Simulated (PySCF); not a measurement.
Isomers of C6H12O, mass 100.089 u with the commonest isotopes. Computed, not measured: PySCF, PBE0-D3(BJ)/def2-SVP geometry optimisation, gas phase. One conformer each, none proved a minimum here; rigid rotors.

Problem. Order these by out-of-plane moment Σ m c² = (Ia + Ib − Ic)/2, smallest first.
A. `[OH:1][CH:2]1[CH2:3][CH2:4][CH2:5][CH2:6][CH2:7]1` with H–O1–C2–C3 -63°, O1–C2–C3–C4 -179°, C2–C3–C4–C5 -55°, C3–C4–C5–C6 55°, C4–C5–C6–C7 -55°
B. `[OH:1][CH2:2][CH:3]1[CH2:4][CH2:5][CH2:6][CH2:7]1` with H–O1–C2–C3 175°, O1–C2–C3–C4 -62°, C2–C3–C4–C5 -165°, C3–C4–C5–C6 23°, C4–C5–C6–C7 2°, C5–C6–C7–C3 -27°
C. `[CH2:1]=[CH:2][O:3][CH2:4][CH2:5][CH2:6][CH3:7]` with C1–C2–O3–C4 0°, C2–O3–C4–C5 180°, O3–C4–C5–C6 180°, C4–C5–C6–C7 -179°

Solution. C (6.32 u·Å²), B (14.03 u·Å²), A (15.82 u·Å²).

Problem. Order these by rotational constant B, smallest first.
A. `[CH2:1]=[CH:2][O:3][CH2:4][CH2:5][CH2:6][CH3:7]` with C1–C2–O3–C4 0°, C2–O3–C4–C5 180°, O3–C4–C5–C6 180°, C4–C5–C6–C7 -179° (butyl vinyl ether)
B. `[OH:1][CH:2]1[CH2:3][CH2:4][CH2:5][CH2:6][CH2:7]1` with H–O1–C2–C3 -63°, O1–C2–C3–C4 -179°, C2–C3–C4–C5 -55°, C3–C4–C5–C6 55°, C4–C5–C6–C7 -55°
C. `[OH:1][CH2:2][CH:3]1[CH2:4][CH2:5][CH2:6][CH2:7]1` with H–O1–C2–C3 175°, O1–C2–C3–C4 -62°, C2–C3–C4–C5 -165°, C3–C4–C5–C6 23°, C4–C5–C6–C7 2°, C5–C6–C7–C3 -27°

Solution. A (930.7 MHz), C (1696 MHz), B (2232 MHz).

Problem. Order these by radius of gyration √(Σ m r²/M), smallest first.
A. `[CH2:1]=[CH:2][O:3][CH2:4][CH2:5][CH2:6][CH3:7]` with C1–C2–O3–C4 0°, C2–O3–C4–C5 180°, O3–C4–C5–C6 180°, C4–C5–C6–C7 -179° (butyl vinyl ether)
B. `[OH:1][CH2:2][CH:3]1[CH2:4][CH2:5][CH2:6][CH2:7]1` with H–O1–C2–C3 175°, O1–C2–C3–C4 -62°, C2–C3–C4–C5 -165°, C3–C4–C5–C6 23°, C4–C5–C6–C7 2°, C5–C6–C7–C3 -27°
C. `[OH:1][CH:2]1[CH2:3][CH2:4][CH2:5][CH2:6][CH2:7]1` with H–O1–C2–C3 -63°, O1–C2–C3–C4 -179°, C2–C3–C4–C5 -55°, C3–C4–C5–C6 55°, C4–C5–C6–C7 -55°

Solution. C (1.810 Å), B (1.933 Å), A (2.416 Å).

```
   SMILES  point group  Ia (u·Å²)  Ib (u·Å²)  Ic (u·Å²)      κ  μa (D)  μb (D)  μc (D)
 C=COCCCC           Cs      47.69     543.01     578.06  -0.99    0.84    0.60    0.00
OC1CCCCC1           Cs     117.19     226.43     311.98  -0.55    1.30    0.00    1.00
OCC1CCCC1           C1      90.02     298.05     360.00  -0.86    0.58    0.99    0.80
```

Time and hardware: 3 timed runs behind this (PBE0-D3(BJ)/def2-SVP geometry optimisation; inputs of 19 atoms) took 63 s to 2 min of wall time each, on one thread (processor not recorded).
